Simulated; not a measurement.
Input:
A basis named .json is the Basis Set Exchange file of that set.

Input:
```yaml
crystal:
  periodic: [false, false, false]
  atoms:
    - {symbol: Ge, position_ang: [-0.00295088, -0.00102521, 0.06606827]}
    - {symbol: H, position_ang: [0.03968345, -1.12074649, -1.07507425]}
    - {symbol: H, position_ang: [0.05474478, 1.15355319, -1.03911028]}
basis:
  gaussian:
    orbitals: aug-cc-pVTZ
    fitting: {mean_field: def2-universal-jkfit, correlation: aug-cc-pVTZ-RIFIT.json}
magnetization: {spin_polarized: false}
correlation: {method: mp2, electrons: outside_noble_gas}
```

**Question.** What final total energy does it print?

**Answer.** -2076.62141 Eh (RI-MP2/aug-cc-pVTZ). The basis has 105 functions.
